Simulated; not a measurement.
The same path of CH3 + ClGeH3 (9 atoms, charge 0, multiplicity 2) was run 3 times with different band settings. Lost on the way: Cl1–Ge2. Made: Cl1–C3.

Level of theory: UKS B3LYP-D4/def2-SVP.

Relaxed end points:

```xyz
9
Properties=species:S:1:pos:R:3
Cl 0.330 -0.092 0.104
Ge 2.277 -0.424 1.028
C -2.691 0.504 -1.210
H 2.086 -0.354 2.553
H 3.222 0.684 0.533
H 2.770 -1.814 0.591
H -2.208 0.793 -2.145
H -2.840 1.244 -0.423
H -2.946 -0.542 -1.030
```

```xyz
9
Properties=species:S:1:pos:R:3
Cl -0.735 0.097 -0.402
Ge 2.466 -0.456 1.110
C -2.370 0.437 -1.073
H 2.274 -0.385 2.645
H 3.444 0.648 0.639
H 2.992 -1.853 0.697
H -2.261 0.785 -2.109
H -2.848 1.213 -0.462
H -2.962 -0.486 -1.045
```

Common settings: movable images 5; climbing image yes; optimiser quadratic models (default); start path through a guess of the saddle point; end points relaxed.

| run | spring | force threshold | iteration limit |
| --- | --- | --- | --- |
| 1 | 5.0 eV/Å² | 0.05 eV/Å | 50 |
| 2 | 2.0 to 10.0 eV/Å², energy-weighted | 0.05 eV/Å | 59 |
| 3 | 5.0 eV/Å² | 0.5 eV/Å | 60 |

Task: What does each run give, and how far can it be trusted?

Result: Run 1: converged after 7 iterations, highest image 0.769 eV above the first end. A vibrational analysis at the climbing image gives one clearly imaginary mode, 369i cm⁻¹, and a faint second one (32i cm⁻¹) that may be numerical noise or a soft torsion: probably a first-order saddle point.
Run 2: converged after 8 iterations, highest image 0.769 eV above the first end. Another band between the same ends (5 images) ends at a top of the same energy, where a vibrational analysis finds 1 clearly imaginary mode.
Run 3: converged after 5 iterations, highest image 0.758 eV above the first end. The threshold of 0.5 eV/Å is loose, so the images may lie well off the minimum-energy path. The order of the stationary point at the top wasn't checked.

Wall times: B3LYP-D4/def2-SVP relaxation (2 runs, 9 atoms), 18 to 35 s each; B3LYP-D4/def2-SVP vibrational analysis, 1.7 min; B3LYP-D4/def2-SVP path search (3 runs, 9 atoms), 91 s to 2.4 min each. They ran on 2 threads of Arm Neoverse V2. Launch command: `dft run input.yaml --threads 2 --pin off --max-ram 3072MiB --backend cpu --events-out ev --progress --plain --runs-dir out`. This isn't a like-for-like benchmark. The hosts were shared, and the program was a development build.
